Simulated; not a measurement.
Reactions of C$_{3}$H$_{6}$IN (`C=C(N)CI`).

Program: an electronic-structure code. Geometries: PBE0-D4/def2-TZVP. ΔE: electronic, gas phase. CCSD(T)/CBS adds triple-zeta CCSD(T) − MP2 to the extrapolated MP2 energy (def2 sets, frozen cores). This one scheme is used for every species, atoms too. Functionals use def2-TZVPP. Open shells (•) are unrestricted, without spin–orbit coupling. Spin–orbit coupling would lower the free atoms: a little for C; strongly for I. Elements past krypton have def2 core potentials. Bonds to Br, I are less sure, by a few kJ/mol each and by 10 to 20 or more in all where they break to atoms, as the def2 sets lack core-valence functions. Scalar relativity is left out up to krypton. Each species was taken in one conformer, which may not be the lowest.

```
                                  reaction  B2PLYP (kJ/mol)  ωB97X-V (kJ/mol)
                   `C=C(N)CI` → `C=C(I)NC`               43                42
     `C=C(N)CI` + `BO` → `BOC(=C)N` + `CI`               40                37
           `C=C(N)CI` + H₂ → `C=CCI` + NH₃              -56               -50
       `C=C(N)CI` + BH₃ → `BC(=C)CI` + NH₃              -61               -56
       `C=C(N)CI` + HBr → `C=C(N)CBr` + HI                9                 7
        `C=C(N)CI` → 3 C• + 6 H• + I• + N•             4115              4153
   `C=C(N)CI` + CH₃NH₂ → `C=C(N)NC` + `CI`                3                -1
                   `C=C(N)CI` → `CC(=N)CI`               -8               -12
        `C=C(N)CI` + NH₃ → `C=C(N)CN` + HI               30                21
`C=C(N)CI` → `C=C(N)I` + `[CH2]` (triplet)              450               469
```

Problem. Give the CCSD(T)/CBS values in the same order. (An estimate is asked.)

Solution. The calculation gave: 46, 48, -56, -66, 15, 4158, 9, -10, 37, 462 kJ/mol.

Largest T1 diagnostic: 0.014, for `BOC(=C)N`.

Wall times of runs on species here (2 to 13 atoms): PBE0-D4/def2-TZVPP single point (19 runs), 0.05 to 3.4 s each on 2 to 4 threads; CCSD(T)/def2-TZVPP single point (19 runs), 0.1 s to 5.6 min each on 2 to 4 threads, plus one NVIDIA H100 GPU for one of the runs. They ran on various AMD EPYC, Arm Neoverse and Intel Xeon processors (where recorded). Some hosts and some GPUs were shared, so the times are rough. The program was a development build.
